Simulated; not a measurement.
Species: Rf III. Configuration: [Rn] 5f14 7s2.

Calculated with a radial shooting solver on a logarithmic mesh with Libxc functionals: Dirac Kohn-Sham, PBE, spin-unpolarised, spherical densities, finite nucleus; Fermi nuclear charge, rms radius 5.95 fm (estimated from 0.836 A^(1/3) + 0.57 fm).

Energy parts (Ry):
total: -77424.5412
kinetic: 102709.0827
electron-nucleus: -207085.9775
Hartree: 28162.6525
exchange-correlation: -1210.2989

Orbitals (lengths in bohr, moments of r in powers of bohr; r(max) is where P^2 peaks):
orbital,occ.,eigenvalue (Ry),r(max),<r^2>
1s1/2,2,-11549.55,0.006357,0.0001814
2s1/2,2,-2266.958,0.03978,0.002613
2p1/2,2,-2200.123,0.02712,0.001736
2p3/2,4,-1671.551,0.03777,0.002888
3s1/2,2,-594.7944,0.1133,0.01705
3p1/2,2,-563.0763,0.1039,0.01506
3p3/2,4,-437.4640,0.1247,0.02105
3d3/2,4,-387.7072,0.09487,0.01555
3d5/2,6,-364.3729,0.1002,0.01710
4s1/2,2,-163.0254,0.2510,0.07726
4p1/2,2,-147.9701,0.2457,0.07571
4p3/2,4,-113.2775,0.2845,0.1007
4d3/2,4,-89.64281,0.2708,0.09710
4d5/2,6,-83.63972,0.2813,0.1045
4f5/2,6,-52.50501,0.2329,0.09257
4f7/2,8,-50.79934,0.2374,0.09593
5s1/2,2,-39.61192,0.5066,0.3097
5p1/2,2,-33.21133,0.5146,0.3268
5p3/2,4,-23.91993,0.5905,0.4351
5d3/2,4,-14.57460,0.6197,0.5147
5d5/2,6,-13.21800,0.6428,0.5578
6s1/2,2,-7.00654,1.049,1.457
6p1/2,2,-5.00564,1.125,1.767
6p3/2,4,-3.47776,1.338,2.581
5f5/2,6,-2.75937,0.7354,1.024
5f7/2,8,-2.53919,0.7511,1.092
7s1/2,2,-1.49013,2.549,8.959

The highest occupied level is 7s1/2 at -20.274 eV. The density falls to 0.001 e/bohr^3 at r = 4.26 bohr. The electron density at the nucleus is 1.719e+07 e/bohr^3. Summed over all electrons, <r^2> = 61.37 bohr^2, which gives a Langevin (diamagnetic) susceptibility term of -48.6 x 10^-6 cm^3/mol. For comparison, the ionisation energy in NIST's Atomic Spectra Database is 23.84 eV (theoretical). In exact Kohn-Sham theory the highest level is minus the ionisation energy, but local and semilocal functionals leave it too shallow, through self-interaction and a potential that decays too fast; potentials with the right tail come closer.

The calculation behind this took 0.18 s of wall time on one thread (processor not recorded).
